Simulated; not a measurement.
Reaction (cleavage of the Si–Si bond): `O[SiH2][SiH2]CF` + `OC(O)F` → `O[SiH2]OC(O)F` + `FC[SiH3]`

Computed with an electronic-structure code on PBE0-D4/def2-TZVP structures; ΔE is electronic, products minus reactants. CCSD(T)/CBS is the MP2 limit (def2-TZVPP, def2-QZVPP) plus CCSD(T) − MP2 in def2-TZVPP, frozen cores. Functionals use def2-TZVPP. B3LYP here is the variant with VWN-RPA as its local correlation; programs differ in this. Each species was taken in one conformer, which may not be the lowest.

```
          level  ΔE (eV)
          B3LYP    -1.28
CCSD/def2-TZVPP    -1.32
   HF/CBS(def2)    -1.51
  MP2/CBS(def2)    -1.37
```

What does CCSD(T)/CBS give? (Estimate.)

The calculation gave: -1.29 eV. The listed levels differ from it by 0.01, -0.03, -0.22, -0.08 eV.

Largest T1 diagnostic among the species: 0.012.

From PBE to PBE0 (25 % exact exchange), in def2-TZVPP and without D4, ΔE moves by −0.07 eV. In def2-TZVPP, CCSD(T) changes the Hartree–Fock value by +0.19 eV (the triples alone add +0.02 eV) and MP2 changes it by +0.11 eV.

CCSD(T)/CBS has its own doubt, a few kJ/mol and more with outer-core shells, so smaller differences from it don't rank the levels.

Wall-clock times of runs on species here (7 to 12 atoms): PBE0-D4/def2-TZVPP single point (4 runs), 1.7 to 3.8 s each; CCSD(T)/def2-TZVPP single point (4 runs), 23 s to 5.9 min each. They ran on 2 to 4 threads of Arm Neoverse V1 or Arm Neoverse V2. The hosts were shared with other jobs. The program was a development build.
